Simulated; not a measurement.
CH6AlNSi (`C=[N][AlH][SiH3]`). The species carries charge 0 and has multiplicity 1.

```xyz
10

C     1.9020   -1.5435   -0.6261
N     0.8372   -0.9141   -0.7462
Al   -0.6515   -0.0051   -0.8714
Si   -1.2541    1.3443    1.0772
H     2.8741   -1.1221   -0.9245
H     1.9415   -2.5639   -0.2152
H    -1.4596   -0.1451   -2.2256
H    -1.3764    2.7887    0.7238
H    -2.5707    0.9288    1.6425
H    -0.2425    1.2320    2.1655
```

Q: What are the harmonic wavenumbers in cm⁻¹ at PBE0-D4/def2-TZVP (finite differences of forces, unscaled)? (Estimate.)

A: Computed: 40, 85, 151, 261, 277, 374, 444, 471, 498, 624, 697, 863, 938, 939, 1113, 1193, 1521, 1858, 1930, 2194, 2199, 2209, 2971, 3022.

Q: Is this a minimum?

A: Yes, all 24 modes are real.

Q: Give the ideal-gas thermochemistry at 298.15 K and 1 bar (rigid rotor, harmonic oscillator; point group Cs, symmetry number 1).

A: Zero-point energy 160.7 kJ/mol; H(298) − E = 183.0 kJ/mol; entropy 357.7 J/(mol·K), of which translation 164.6, rotation 111.8, vibration 81.3; G(298) − E = 76.4 kJ/mol. Modes under 100 cm⁻¹ are hindered rotations or soft bends, so the harmonic entropy is rough.

Q: And at 400, 500, 600, 800 and 1000 K?

A: 
```
T (K)  H − E (kJ/mol)  S (J/mol/K)  G − E (kJ/mol)
  400           195.3        392.9            38.1
  500           208.9        423.3            -2.7
  600           223.8        450.4           -46.4
  800           256.8        497.8          -141.4
 1000           293.1        538.2          -245.1
```

Q: Rotational constants (cm⁻¹)?

A: 0.3457, 0.06235, 0.0544.

Wall times of runs on this molecule (10 atoms): PBE0-D4/def2-TZVP vibrational analysis, 2.1 min; PBE0-D4/def2-TZVP relaxation, 3.9 min. They ran on 2 threads of Intel Xeon 6975P-C. The hosts were shared, and the program was a development build.
